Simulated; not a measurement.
Polarisability of neutral mendelevium, [Rn] 5f13 7s2, at imaginary frequency. Calculated with a radial shooting solver on a logarithmic mesh with Libxc functionals: scalar-relativistic Kohn-Sham, LDA (Slater exchange, VWN5 correlation), spin-polarised, spherical densities, finite nucleus; open shells are filled with parallel spins first (spin-orbit coupling, left out, can overturn this in heavy ions); Fermi nuclear charge, rms radius 5.89 fm (estimated from 0.836 A^(1/3) + 0.57 fm). Response by self-consistent Sternheimer equations with the Hartree and adiabatic LDA kernel, the relativistic mass of each level held fixed and spin-orbit coupling left out.

| w (hartree) | alpha1(iw) (bohr^3) |
|---|---|
| 0.00266 | 105.1 |
| 0.0143 | 104.2 |
| 0.0360 | 99.52 |
| 0.0697 | 87.05 |
| 0.118 | 66.94 |
| 0.186 | 45.67 |
| 0.280 | 29.14 |
| 0.413 | 18.36 |
| 0.605 | 11.79 |
| 0.892 | 7.690 |
| 1.35 | 4.914 |
| 2.12 | 2.904 |
| 3.59 | 1.476 |
| 6.94 | 0.5661 |
| 17.5 | 0.1254 |

Static values: alpha1 = 105.2 bohr^3 (15.58 angstrom^3; uncoupled 184.1). C6 = 1417, triple-dipole C9 = 104400 atomic units. One-pole (London) frequency 4 C6 / (3 alpha1^2) = 0.171 hartree, against 0.157 for minus the highest occupied eigenvalue. Recommended static value: 109 bohr^3 (Schwerdtfeger and Nagle, 2023 table).

Timing: the calculation behind this took 5.7 s (wall time) on one thread (processor not recorded).
